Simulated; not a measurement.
Species: I4+. Configuration: [Kr] 4d10 5s1.75 5p1 6p0.25 (fractional occupations, a model configuration).

All-electron calculation, Dirac Kohn-Sham, LDA (Slater exchange, Perdew-Wang correlation), spin-unpolarised, spherical densities, finite nucleus; open shells fill j = l - 1/2 first; Fermi nuclear charge, rms radius 4.75 fm. Program: a radial shooting solver on a logarithmic mesh with Libxc functionals.

Energy parts (eV):
| part | energy |
|---|---|
| total | -193445.523 |
| kinetic | 204984.267 |
| electron-nucleus | -467999.869 |
| Hartree | 74311.481 |
| exchange-correlation | -4741.402 |

Orbitals (lengths in bohr, moments of r in powers of bohr):
1s1/2: occ. 2; eigenvalue (eV) -32969.50; <r> 0.02725
2s1/2: occ. 2; eigenvalue (eV) -5133.410; <r> 0.1168
2p1/2: occ. 2; eigenvalue (eV) -4822.082; <r> 0.09850
2p3/2: occ. 4; eigenvalue (eV) -4523.738; <r> 0.1042
3s1/2: occ. 2; eigenvalue (eV) -1073.345; <r> 0.3143
3p1/2: occ. 2; eigenvalue (eV) -944.3239; <r> 0.3043
3p3/2: occ. 4; eigenvalue (eV) -888.1931; <r> 0.3159
3d3/2: occ. 4; eigenvalue (eV) -659.8840; <r> 0.2866
3d5/2: occ. 6; eigenvalue (eV) -648.0659; <r> 0.2903
4s1/2: occ. 2; eigenvalue (eV) -226.7416; <r> 0.7392
4p1/2: occ. 2; eigenvalue (eV) -181.6083; <r> 0.7712
4p3/2: occ. 4; eigenvalue (eV) -170.5244; <r> 0.7995
4d3/2: occ. 4; eigenvalue (eV) -97.6858; <r> 0.9059
4d5/2: occ. 6; eigenvalue (eV) -95.9322; <r> 0.9167
5s1/2: occ. 1.75; eigenvalue (eV) -59.0885; <r> 1.773
5p1/2: occ. 1; eigenvalue (eV) -47.2583; <r> 1.972
5p3/2: occ. 0; eigenvalue (eV) -45.5725; <r> 2.034
6p1/2: occ. 0.25; eigenvalue (eV) -21.6136; <r> 4.015
6p3/2: occ. 0; eigenvalue (eV) -21.1155; <r> 4.104

The highest occupied level is 6p1/2 at -21.614 eV. The configuration is held as typed, so some empty levels lie below it. The density falls to 0.001 e/bohr^3 at r = 3.58 bohr. Summed over all electrons, <r^2> = 32.22 bohr^2, which gives a Langevin (diamagnetic) susceptibility term of -25.5 x 10^-6 cm^3/mol. The electron density at the nucleus is 2.48e+05 e/bohr^3.

Run on one thread of a shared host, so times are rough (Arm Neoverse V2): 0.12 s of CPU time, 0.12 s wall, 14 iterations on 2228 mesh points.
